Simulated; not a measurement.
Start from `C#C[SiH](F)OC` and change one atom or group to get `CO[SiH](F)C#N`.

PBE0-D4/def2-TZVP geometries, multiplicity 1. Each molecule was computed in one conformer, which needn't be the lowest.

```
                                                                                  property  `C#C[SiH](F)OC`
                                                       LUMO energy (B3LYP/def2-TZVPP) / eV            -0.62
                                          size of the dipole moment (B3LYP/def2-TZVPP) / D             2.12
                                                     HOMO–LUMO gap (B3LYP/def2-TZVPP) / eV             7.70
ideal-gas entropy at 298 K and 1 bar (rigid rotor, harmonic PBE0-D4/def2-TZVP) / J/(mol·K)              368
                                        size of the dipole moment (ωB97M-V/def2-TZVPP) / D             2.14
                                                         LUMO energy (PBE/def2-TZVPP) / eV            -1.37
```

Problem. What does the change do to each property? (An estimate is asked.)

Solution. Computed: 
| property | `CO[SiH](F)C#N` | shift |
| --- | --- | --- |
| LUMO energy (B3LYP/def2-TZVPP) / eV | -1.13 | -0.51 |
| size of the dipole moment (B3LYP/def2-TZVPP) / D | 2.84 | 0.72 |
| HOMO–LUMO gap (B3LYP/def2-TZVPP) / eV | 8.10 | 0.40 |
| ideal-gas entropy at 298 K and 1 bar (rigid rotor, harmonic PBE0-D4/def2-TZVP) / J/(mol·K) | 365 | -3 |
| size of the dipole moment (ωB97M-V/def2-TZVPP) / D | 2.84 | 0.70 |
| LUMO energy (PBE/def2-TZVPP) / eV | -1.89 | -0.52 |

With PBE0 the HOMO falls by 0.90 eV and the LUMO falls by 0.48 eV, so the gap widens by about 0.42 eV. PBE moves the HOMO by -0.72 eV and ωB97M-V by -1.01 eV. The zero-point energy changes by -28.1 kJ/mol with -3 modes. Dipoles are sizes alone; their direction can turn.

B3LYP here is the variant with VWN-RPA as its local correlation; programs differ in this.

Positive LUMOs are unbound, so they and the gaps depend on the basis.

Wall-clock times of runs on species here (10 to 11 atoms): PBE0-D4/def2-TZVPP single point (2 runs), 3.1 to 3.5 s each; B97M-V/def2-TZVPP single point (2 runs), 10 to 11 s each; wB97M-V/def2-TZVPP single point (2 runs), 12 to 13 s each; PBE0-D4/def2-TZVP relaxation (2 runs), 34 to 39 s each; PBE0-D4/def2-TZVP vibrational analysis (2 runs), 2.8 to 3.2 min each. They ran on 4 threads of Arm Neoverse V1. The hosts were shared, so the times are rough. The program was a development build.
